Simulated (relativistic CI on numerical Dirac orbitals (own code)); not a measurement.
# Forbidden transitions in Ac⁴⁺

Computed by Dirac-Coulomb-Breit CI, separate exchange-only KLI orbitals for each configuration, model QED (radiative potential, 1s self-energy scaled to tabulated hydrogen-like ionisation energies), valence Slater integrals scaled by 0.85, P86 correlation energy added to each configuration (own radial code, finite nucleus).

Configurations in the expansion (outside the closed core [Xe] 4f14 5d10): 6s2.6p5, 6s2.6p4.6d, 6s.6p6, 6s2.6p4.5f, 6s2.6p4.6f, 6s2.6p4.7s, 6s.6p5.6d, 6s2.6p4.7p, 6s2.6p3.5f.6d, 6s2.6p4.7d, 6s.6p5.6f, 6s2.6p4.8s, 6s2.6p4.8p, 6s.6p5.5f, 6s2.6p4.5g, 6s2.6p4.7f, 6s2.6p4.8d, 6s2.6p4.9s, 6s2.6p4.9p, 6s2.6p3.5f.7s, 6s2.6p3.6d.6f, 6p6.7s, 6s.6p4.5f2, 6s2.6p3.5f.5g, 6s.6p5.7s, 6s.6p4.6d.7s, 6s2.6p3.6d2, 6s2.6p2.6d3, 6s2.6p2.5f.6d2, 6s2.6p2.6d2.6f, 6s2.6p2.6d2.7s, 6s.6p3.6d3, 6p5.5f2, 6p4.5f2.6d, 6p4.5f3, 6p4.5f2.6f, 6p4.5f2.7s. Double excitations out of closed p, d and f shells are left out; levels of such configurations are missing from the list, as are those of other unlisted configurations, and high levels can miss mixing partners. These lack a partner that the ground configuration has and come out too high: 6s2.6p4.7p, 6s2.6p4.7d, 6s.6p5.6f, 6s2.6p4.8s, 6s2.6p4.8p.

| λ vac (nm) | Lower | Upper | Type | A (s⁻¹) | gf | Branching (%) |
| --- | --- | --- | --- | --- | --- | --- |
| 45.659 | 6s2.6p5 2P°_3/2 [1] | 6s2.6p4.5f 2P°_1/2 [40] | E2 | 1.68e+05 | 1.05e-05 | 2.3 |
| 46.544 | 6s2.6p5 2P°_3/2 [1] | 6s2.6p4.5f 4G°_7/2 [34] | E2 | 6.20e+04 | 1.61e-05 | 6.9 |
| 57.232 | 6s2.6p5 2P°_3/2 [1] | 6s2.6p4.5f 2F°_5/2 [22] | E2 | 4.13e+04 | 1.22e-05 | 32.7 |
| 57.249 | 6s2.6p5 2P°_3/2 [1] | 6s2.6p4.5f 2F°_7/2 [21] | E2 | 6.76e+03 | 2.66e-06 | 4.1 |
| 59.243 | 6s2.6p5 2P°_3/2 [1] | 6s2.6p4.5f 2F°_7/2 [19] | E2 | 5.75e+04 | 2.42e-05 | 61.4 |
| 60.879 | 6s2.6p5 2P°_3/2 [1] | 6s2.6p4.5f 2F°_5/2 [17] | E2 | 1.61e+04 | 5.36e-06 | 29.3 |
| 61.063 | 6s2.6p5 2P°_3/2 [1] | 6s2.6p4.5f 2P°_3/2 [15] | E2 | 3.42e+04 | 7.64e-06 | 54.8 |
| 63.154 | 6s2.6p5 2P°_3/2 [1] | 6s2.6p4.5f 4D°_1/2 [12] | E2 | 1.97e+04 | 2.36e-06 | 92.8 |
| 65.371 | 6s2.6p5 2P°_3/2 [1] | 6s2.6p4.5f 2D°_3/2 [5] | E2 | 1.90e+02 | 4.87e-08 | 95.7 |
| 66.085 | 6s2.6p5 2P°_3/2 [1] | 6s2.6p4.5f 4F°_7/2 [4] | E2 | 4.51e+02 | 2.36e-07 | 100.0 |
| 109.27 | 6s2.6p5 2P°_1/2 [2] | 6s2.6p4.5f 4F°_5/2 [3] | E2 | 9.41e+00 | 1.01e-08 | 80.9 |
| 159.72 | 6s2.6p3.5f.6d 6H_13/2 [115] | 6s2.6p3.5f.6d 4I_15/2 [388] | E2 | 3.21e+01 | 1.96e-07 | n/a |
| 159.72 | 6s2.6p3.5f.6d 6H_13/2 [115] | 6s2.6p3.5f.6d 4I_15/2 [388] | M1 | 5.05e+02 | 3.09e-06 | n/a |
| 170.00 | 6s2.6p5 2P°_3/2 [1] | 6s2.6p5 2P°_1/2 [2] | E2 | 3.02e+02 | 2.61e-07 | 8.0 |
| 170.00 | 6s2.6p5 2P°_3/2 [1] | 6s2.6p5 2P°_1/2 [2] | M1 | 3.48e+03 | 3.02e-06 | 92.0 |
| 172.89 | 6s2.6p3.5f.6d 6H_15/2 [130] | 6s2.6p3.5f.6d 4I_15/2 [388] | E2 | 1.22e+02 | 8.78e-07 | n/a |
| 178.57 | 6s2.6p3.5f.6d 6H_13/2 [115] | 6s2.6p3.5f.6d 6H_15/2 [328] | M1 | 6.96e+01 | 5.33e-07 | n/a |
| 195.18 | 6s2.6p3.5f.6d 6H_15/2 [130] | 6s2.6p3.5f.6d 6H_15/2 [328] | M1 | 1.87e+03 | 1.71e-05 | n/a |
| 259.12 | 6s2.6p3.5f.6d 4H_13/2 [190] | 6s2.6p3.5f.6d 4I_15/2 [388] | M1 | 4.96e+01 | 7.99e-07 | n/a |
| 312.64 | 6s2.6p3.5f.6d 4H_13/2 [190] | 6s2.6p3.5f.6d 6H_15/2 [328] | M1 | 2.21e+02 | 5.19e-06 | n/a |

Terms are leading LS components. Brackets give the number of a level in order of energy, since labels repeat. The list gives strong lines, with weight on those to low levels, among the lowest 400 of 10185 levels, so that lines to higher ones, which can be the strongest, are missing. Levels whose partners in the same complex of configurations lie outside the list can be far off, and so can their lines. Rates are taken at the computed energies, electric ones in the length gauge.

At this charge configurations can still be misplaced by up to about 7 % of their energy. Levels and lines within the n = 5 or 6 shells can be off by up to 10 % or somewhat more, and those that change n by about 2 %, since core polarisation is missing. Levels that differ in their count of f electrons can be misplaced by several ten thousand cm⁻¹, since the correlation energy of f electrons is missing or only estimated; rates across such gaps can be off by orders of magnitude.

LS names give the leading component of a level, which can be under half, so a name can repeat, a term be missing and a line seem to break the LS rules.

The run behind this needed 17 s (wall time) on one thread of Intel Xeon Platinum 8375C (Ice Lake). The host was shared with other jobs.
